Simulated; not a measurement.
The numbers below are computed, except where a source is named.
Species: Rn2+. Configuration: [Hg] 6p(up 2, down 2) (spins set by hand, not the high-spin state). Code: a radial shooting solver on a logarithmic mesh with Libxc functionals. Model: scalar-relativistic Kohn-Sham, SCAN, spin-polarised, spherical densities, finite nucleus; meta-GGA in the generalised Kohn-Sham scheme; Fermi nuclear charge, rms radius 5.6915 fm.

Unscreened Slater integrals over Kohn-Sham orbitals (eV). They are taken over the spin-up orbitals.

integral,value
"F0(6p,6p)",10.950
"F2(6p,6p)",6.0055
"F0(6p,6s)",11.954
"G1(6p,6s)",7.5261
"F0(6p,5d)",13.386
"F2(6p,5d)",4.3624
"G1(6p,5d)",1.4753
"G3(6p,5d)",1.3326
"F0(6p,5p)",13.717
"F2(6p,5p)",3.5420
"G0(6p,5p)",0.60403
"G2(6p,5p)",0.82706
"F0(6s,6s)",13.455
"F0(6s,5d)",15.905
"G2(6s,5d)",2.9825
"F0(6s,5p)",16.452
"G1(6s,5p)",1.3319
"F0(5d,5d)",22.864
"F2(5d,5d)",12.069
"F4(5d,5d)",8.1438
"F0(5d,5p)",25.026
"F2(5d,5p)",12.917
"G1(5d,5p)",15.945
"G3(5d,5p)",9.9984
"F0(5p,5p)",28.086
"F2(5p,5p)",15.191

Derived for the open shells (J is the average intra-shell exchange parameter used in DFT+U). 6p: J = F2/5 = 1.201 eV.

Run time: the run behind this took 0.38 s of wall time on one thread (processor not recorded).
